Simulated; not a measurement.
Values are calculated unless marked as measured or tabulated.
The einsteinium ion Es8+, configuration [Rn] 5f5.

Code: a radial shooting solver on a logarithmic mesh with Libxc functionals. Model: Dirac Kohn-Sham, PBE, spin-unpolarised, spherical densities, point nucleus; open shells are shared between the two j in proportion to 2j + 1.

Energy parts (eV):
part                       energy
total                  -924945.00
kinetic                1190723.41
electron-nucleus      -2429737.26
Hartree                 328904.16
exchange-correlation    -14835.30

Orbitals (lengths in bohr, moments of r in powers of bohr; <r^-3> diverges for s and p1/2; r(90%) holds 90 % of the orbital's charge):
| orbital | occ. | eigenvalue (eV) | r(90%) | <r^-3> | <r> | <r^2> |
|---|---|---|---|---|---|---|
| 1s1/2 | 2 | -139104.6 | 0.0227 | - | 0.01216 | 0.0002104 |
| 2s1/2 | 2 | -26837.68 | 0.0800 | - | 0.05021 | 0.003063 |
| 2p1/2 | 2 | -25926.28 | 0.0688 | - | 0.04023 | 0.002076 |
| 2p3/2 | 4 | -20369.15 | 0.0838 | 46270 | 0.05149 | 0.003234 |
| 3s1/2 | 2 | -7029.915 | 0.194 | - | 0.1313 | 0.01990 |
| 3p1/2 | 2 | -6618.774 | 0.187 | - | 0.1229 | 0.01776 |
| 3p3/2 | 4 | -5313.519 | 0.214 | 11860 | 0.1430 | 0.02380 |
| 3d3/2 | 4 | -4688.176 | 0.191 | 2126 | 0.1227 | 0.01768 |
| 3d5/2 | 6 | -4435.991 | 0.198 | 1562 | 0.1285 | 0.01927 |
| 4s1/2 | 2 | -1963.897 | 0.406 | - | 0.2834 | 0.09088 |
| 4p1/2 | 2 | -1775.362 | 0.407 | - | 0.2807 | 0.08989 |
| 4p3/2 | 4 | -1422.335 | 0.461 | 3263 | 0.3192 | 0.1157 |
| 4d3/2 | 4 | -1130.561 | 0.463 | 558.0 | 0.3131 | 0.1129 |
| 4d5/2 | 6 | -1067.643 | 0.478 | 397.7 | 0.3242 | 0.1208 |
| 4f5/2 | 6 | -683.4910 | 0.472 | 102.7 | 0.3072 | 0.1098 |
| 4f7/2 | 8 | -666.1052 | 0.480 | 95.14 | 0.3125 | 0.1134 |
| 5s1/2 | 2 | -551.1310 | 0.811 | - | 0.5757 | 0.3705 |
| 5p1/2 | 2 | -473.8502 | 0.842 | - | 0.5931 | 0.3950 |
| 5p3/2 | 4 | -381.8931 | 0.951 | 849.7 | 0.6708 | 0.5046 |
| 5d3/2 | 4 | -269.2441 | 1.05 | 126.7 | 0.7276 | 0.5993 |
| 5d5/2 | 6 | -255.2019 | 1.09 | 89.23 | 0.7525 | 0.6406 |
| 6s1/2 | 2 | -173.2006 | 1.65 | - | 1.178 | 1.540 |
| 6p1/2 | 2 | -146.8734 | 1.78 | - | 1.263 | 1.775 |
| 5f5/2 | 2.14286 | -127.9392 | 1.41 | 15.26 | 0.9337 | 1.010 |
| 6p3/2 | 4 | -126.3530 | 2.00 | 189.2 | 1.425 | 2.254 |
| 5f7/2 | 2.85714 | -125.4411 | 1.43 | 14.00 | 0.9495 | 1.044 |

The highest occupied level is 5f7/2 at -125.44 eV. For comparison, the ionisation energy in NIST's Atomic Spectra Database is 137 eV (theoretical). In exact Kohn-Sham theory the highest level is minus the ionisation energy, but local and semilocal functionals leave it too shallow, through self-interaction and a potential that decays too fast; potentials with the right tail come closer.

Beside tabulated values, note that spin-unpolarised runs miss the spin-polarisation part of the exchange energy of open shells.

Cost: the calculation behind this took 0.21 s of wall time on one thread (processor not recorded).
